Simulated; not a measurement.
Species: Es47+. Configuration: [Kr] 4d10 4f6.

All-electron calculation, scalar-relativistic Kohn-Sham, BLYP, spin-polarised, spherical densities, finite nucleus; open shells are filled with parallel spins first (spin-orbit coupling, left out, can overturn this in heavy ions); Fermi nuclear charge, rms radius 5.85 fm (estimated from 0.836 A^(1/3) + 0.57 fm). Program: a radial shooting solver on a logarithmic mesh with Libxc functionals.

Energy parts (Ry):
part                        energy
total                  -64791.0568
kinetic                 79291.3089
electron-nucleus      -158321.6961
Hartree                 15151.4407
exchange-correlation     -912.1104

Orbitals (lengths in bohr, moments of r in powers of bohr):
orbital,occ.,eigenvalue (Ry),<1/r>,<r^2>
1s down,1,-10369.49,140.8,0.0002113
1s up,1,-10369.49,140.8,0.0002113
2s up,1,-2118.687,33.26,0.003124
2s down,1,-2118.657,33.26,0.003124
2p up,3,-1740.569,26.57,0.002915
2p down,3,-1740.539,26.57,0.002914
3s up,1,-658.2316,12.22,0.01989
3s down,1,-657.4559,12.23,0.01986
3p up,3,-554.6521,10.37,0.02192
3p down,3,-553.8053,10.38,0.02188
3d up,5,-475.3768,9.523,0.01832
3d down,5,-474.7156,9.534,0.01827
4s up,1,-273.8055,5.590,0.08440
4s down,1,-272.6999,5.578,0.08460
4p up,3,-238.0498,4.883,0.09752
4p down,3,-237.0460,4.871,0.09780
4d up,5,-207.0671,4.481,0.1004
4d down,5,-206.0657,4.468,0.1008
4f up,6,-178.0987,4.195,0.08622
4f down,0,-176.8923,4.187,0.08675

The highest occupied level is 4f up at -2423.2 eV. For comparison, the ionisation energy in NIST's Atomic Spectra Database is 2410 eV (theoretical). In exact Kohn-Sham theory the highest level is minus the ionisation energy, but local and semilocal functionals leave it too shallow, through self-interaction and a potential that decays too fast; potentials with the right tail come closer. Summed over all electrons, <r^2> = 2.656 bohr^2, which gives a Langevin (diamagnetic) susceptibility term of -2.1 x 10^-6 cm^3/mol. The electron density at the nucleus is 1.254e+07 e/bohr^3 (large components only). The spin density at the nucleus is -194.5 e/bohr^3 (1s 0.4, 2s -47.1, 3s -430.4, 4s 282.5). Spin moment in Bohr magnetons: 6.

Cost: the run behind this needed 0.27 s of wall time on one thread (processor not recorded).
